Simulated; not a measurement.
Results of a calculation; reference values are marked as such.
Q: The curium ion Cm+, [Rn] 5f7 7s2. Level of theory: non-relativistic Kohn-Sham, exchange-only B88, spin-polarised, spherical densities, point nucleus (a radial shooting solver on a logarithmic mesh with Libxc functionals). Every spin shell is full or empty, so the densities are truly spherical. Functionals are evaluated on that one density, not self-consistently. Rank these orbital-free kinetic functionals by their error against the exact value of the orbitals, and give that value: Thomas-Fermi, von Weizsacker, TF + vW, TF + vW/9, TF + vW/5, LC94, Pearson, PG1, DePristo-Kress.

A: Exact: 28392.7 hartree. From best to worst, with 100 (|E| - |E exact|)/|E exact| (equal figures are ties): LC94 +0.04, DePristo-Kress -0.19, TF + vW/9 -0.64, Pearson -0.77, TF + vW/5 +2.32, Thomas-Fermi -4.34, PG1 +11.57, TF + vW +28.95, von Weizsacker -66.71.

Time and hardware: the calculation behind this took 0.48 s of wall time on one thread (processor not recorded).
